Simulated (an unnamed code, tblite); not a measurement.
Spin states of WCp(NO)2(OMe) (C₆H₈N₂O₃W), each relaxed with PBE-D4/def2-SVP in the unnamed code. Electronic energies in the gas phase.

In the def2 sets W takes a core potential; there is no spin–orbit coupling. The xTB rows come from tblite. Correlated methods freeze 11 core orbitals; core or outer-core shells of W are correlated, in sets that lack core-valence functions. Single mean-field runs in def2-TZVP are fitted with def2-universal-jkfit.

Singlet geometry:

Cartesian coordinates in Å:
```
W 0.2468 -0.5562 0.3896
C 0.3038 0.9901 -1.4677
C 1.6247 0.4572 -1.2323
C 2.0639 0.9152 0.0468
C 1.0174 1.7327 0.6108
C -0.0527 1.7739 -0.3303
H -0.3049 0.8362 -2.3672
H 2.1965 -0.1739 -1.9235
H 3.0352 0.7017 0.5109
H 1.0409 2.2323 1.5870
H -1.0165 2.2741 -0.1749
N 1.0771 -1.3637 1.8317
O 1.8171 -1.7696 2.6691
N 0.2280 -2.1394 -0.5509
O 0.3804 -3.0585 -1.2913
O -1.5990 -0.3531 1.0722
C -2.7564 -0.5772 0.3139
H -2.8135 0.0703 -0.5986
H -3.6555 -0.3539 0.9323
H -2.8331 -1.6382 -0.0276
```

Triplet geometry:

```tsv
atom	x (Å)	y (Å)	z (Å)
W1	-0.239	-0.181	0.365
C2	1.870	0.077	-0.714
C3	2.122	-0.182	0.682
C4	1.647	0.941	1.419
C5	1.109	1.904	0.499
C6	1.248	1.363	-0.813
H7	2.131	-0.587	-1.547
H8	2.606	-1.076	1.094
H9	1.672	1.046	2.511
H10	0.662	2.870	0.761
H11	0.899	1.833	-1.741
N12	-1.086	-0.089	2.127
O13	-1.613	-0.577	3.093
N14	-0.310	-1.981	0.223
O15	-0.171	-3.168	0.127
O16	-1.608	0.301	-0.917
C17	-2.536	-0.473	-1.639
H18	-2.372	-0.344	-2.733
H19	-3.568	-0.122	-1.409
H20	-2.464	-1.555	-1.388
```

Run but left out: HF/def2-SVP, HF/def2-TZVP, MP2/def2-SVP, MP2/def2-TZVP, CCSD/def2-SVP, CCSD(T)/def2-SVP (singlet: restricted singlet, unstable towards broken spin symmetry); B2PLYP/def2-TZVP (singlet: restricted singlet, unstable in another Hartree–Fock run and untested here).

Only these spin states were relaxed. Higher spins weren't run and may lie lower.

| level | triplet − singlet (kJ/mol) | lowest of these | remarks |
| --- | --- | --- | --- |
| GFN1-xTB | 119.0 | singlet | – |
| GFN2-xTB | 97.2 | singlet | – |
| PBE-D4/def2-TZVP | 78.1 | singlet | – |
| revPBE-D4/def2-TZVP | 76.2 | singlet | restricted SCF unstable in HF (singlet) |
| r2SCAN-D4/def2-TZVP | 64.1 | singlet | restricted SCF unstable in HF (singlet) |
| PBE0-D4/def2-TZVP | 57.4 | singlet | restricted SCF unstable in HF (singlet) |
| ωB97M-V/def2-TZVP | 51.0 | singlet | restricted SCF unstable in HF (singlet) |
| RPA@PBE/def2-TZVP | 78.3 | singlet | – |

```csv
state,donor atoms,mean metal–ligand distance (Å),range (Å),Mulliken spin on the metal (PBE0)
singlet,8,2.211,1.84–2.46,0
triplet,8,2.229,1.81–2.49,0.06
```

⟨S²⟩ at PBE0-D4/def2-TZVP: singlet 0.00 (pure 0.00), triplet 2.03 (pure 2.00). The unpaired electrons of the triplet sit mostly on the ligands.

Change of the triplet − singlet gap on mixing in exact exchange, in kJ/mol: PBE to PBE0 (25 % exact exchange) -20.7.

The xTB methods have no spin-polarisation term.

Timing (inputs of 20 atoms), wall time on AMD EPYC 7R13 plus one NVIDIA H100 GPU: PBE0-D4/def2-TZVP single point in the unnamed code (2 runs), 3.1 to 3.6 s each on one NVIDIA H100 GPU, with 2 threads; PBE-D4/def2-TZVP single point in the unnamed code (2 runs), 3.5 to 4.5 s each on one NVIDIA H100 GPU, with 2 threads; r2SCAN-D4/def2-TZVP single point in the unnamed code (2 runs), 3.7 to 6.5 s each on one NVIDIA H100 GPU, with 2 threads; wB97M-V/def2-TZVP single point in the unnamed code (2 runs), 4.2 to 9 s each on one NVIDIA H100 GPU, with 2 threads; PBE-D4/def2-SVP relaxation in the unnamed code (2 runs), 20 to 93 s each on one NVIDIA H100 GPU, with 2 threads. This isn't a like-for-like benchmark. The hosts and some GPUs were shared with other jobs. The unnamed code was a development build.
